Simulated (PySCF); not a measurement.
Molecule: `C1CN[SiH2]N1`, C₂H₈N₂Si.

Cartesian coordinates in Å; atom numbers follow the order of the lines, from 1:
```xyz
13

C    -0.697   -0.999   -0.262
C    -1.169    0.374    0.215
N    -0.076    1.281   -0.061
Si    1.449    0.486    0.032
N     0.709   -1.068    0.073
H    -1.249   -1.800    0.240
H    -0.864   -1.091   -1.344
H    -1.404    0.331    1.287
H    -2.070    0.687   -0.322
H    -0.235    2.219    0.267
H     2.203    0.882   -1.161
H     2.239    0.609    1.261
H     1.161   -1.910   -0.243
```

Frames of a GFN2-xTB Langevin trajectory at 300 K; GIAO PBE0/pcSseg-1 shieldings in PySCF, gas phase, non-relativistic; equivalent atoms averaged within each frame.

Scale: 13C (σ = 186.93 ppm) and 29Si (σ = 349.16 ppm) and 1H (σ = 31.72 ppm) against TMS; 15N (σ = 267.73 ppm) against NH3 (reference shieldings calculated alike). The references are static minima.

Problem. How do the shifts (ppm) fluctuate along the trajectory?

Solution. 
| time (fs) | C1/C2 | N3/N5 | Si4 | H11/H12 | H6/H7/H8/H9 | H10/H13 |
| --- | --- | --- | --- | --- | --- | --- |
| optimised geometry | 47.7 | 20.5 | -26.6 | 5.28 | 3.38 | -0.06 |
| 250 | 52.9 | 19.6 | -14.2 | 5.02 | 4.16 | 0.77 |
| 425 | 51.1 | 22.2 | -28.8 | 5.92 | 3.25 | -0.24 |
| 625 | 49.1 | 24.0 | -34.0 | 5.78 | 3.38 | 0.62 |
| 800 | 46.6 | 19.1 | -37.8 | 5.73 | 2.79 | 0.60 |
| 1000 | 51.4 | 17.0 | -17.7 | 5.83 | 3.76 | -0.28 |
| mean of frames | 50.2 | 20.4 | -26.5 | 5.66 | 3.47 | 0.29 |
| standard deviation | 2.4 | 2.7 | 10.3 | 0.36 | 0.52 | 0.51 |

5 frames give an uncertainty of the mean of about the standard deviation over 2.2 at best, since frames this close in time may not be independent; classical motion lacks zero-point vibration, and the reference would need the same averaging.

Time and hardware: 6 timed runs behind this (PBE0/pcSseg-1 NMR shielding; inputs of 13 atoms) took 10 to 18 s of wall time each (median 10 s), on one thread of Arm Neoverse V1 (where recorded). Some hosts were shared, so the times are rough.
